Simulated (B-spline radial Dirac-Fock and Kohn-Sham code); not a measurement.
**Total and shell-resolved photoionisation of Li⁺**

System: lithium as Li⁺, 1s2.

Input file task.json (cfg lists n, l and occupation; rrms is the nuclear radius in fm):

```json
{"items": [{
  "Z": 3,
  "q": 1,
  "cfg": [[1, 0, 2]],
  "A": 7,
  "rrms": 2.444,
  "do": ["binding", "quiet", "photo", "scan"],
  "hv": [35.1, 100, 128.0, 150, 205.0, 633.0, 868.0, 2990.0, 4280.0, 8047.8, 12000, 14000.0, 30000, 59318.2, 100000, 200000]
}]}
```

Run with: `python xray_run.py task.json out`

These are calculated numbers from a radial finite-basis atomic code; the model is a relativistic central-field model (Hartree-Slater potential of the initial state, Latter tail, multipole expansion of the photon field, Dirac-Fock thresholds).

Computed thresholds (eV): K 74.46.

```tsv
photon energy (eV)	total (b)	K (%)
100	1.363e+06	100.0
128	811400	100.0
150	570600	100.0
205	273400	100.0
633	12140	100.0
868	4478	100.0
2990	83.30	100.0
4280	27.66	100.0
8047.8	3.072	100.0
12000	0.8741	100.0
14000	0.5201	100.0
30000	0.03838	100.0
59318.2	0.003774	100.0
100000	0.0006435	100.0
200000	6.448e-05	100.0
```

Q: With what power of the photon energy does the total fall between 100000 and 200000 eV?

A: As E^-3.32. The non-relativistic Born limit for an s electron far above threshold is E^-3.5; near threshold and at relativistic energies the fall is slower.
